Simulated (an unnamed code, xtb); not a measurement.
One start, two levels: SiCl3(OH), start shape: seesaw, trans Cl/Cl.

```xyz
6

Si     0.6065    -0.0263    -0.0344
Cl     1.2897     1.4219     1.4899
Cl    -0.0766    -1.4744    -1.5587
Cl     0.4899     1.6001    -1.5272
O     -0.8558    -0.4280     1.0026
H     -1.4537    -1.0934     0.6278
```
Charge 0, spin multiplicity 1.

With GFN2-xTB (xtb) the first stationary point (minimum) lies 55.3 kcal/mol below the start; the intended bonds are there, in a shape that is tetrahedral; point group Cs.

**Question.** What does B3LYP (VWN5)/def2-TZVP, restricted as run in the unnamed code give from the same start?

**Answer.** The same connectivity: the first stationary point (minimum) lies 75.7 kcal/mol below the start; the intended bonds are there, in a shape that is tetrahedral; point group Cs.
Bonds (Å): Si1–Cl2 2.030, Si1–Cl3 2.046, Si1–Cl4 2.046, Si1–O5 1.622, O5–H6 0.962; angles (°): Cl2–Si1–Cl3 110.0, Cl2–Si1–Cl4 110.0, Cl2–Si1–O5 106.5, Cl3–Si1–Cl4 107.9, Cl3–Si1–O5 111.2, Cl4–Si1–O5 111.2, Si1–O5–H6 119.2.  Bonds are judged by distance (1.2 times the sum of covalent radii, 1.32 for bridging hydrogen, 1.5 where pieces are held stiffly; atoms across a flat four-ring of two O, N, S or halogen bridges, and doubly bridged s-block atoms, are not joined).
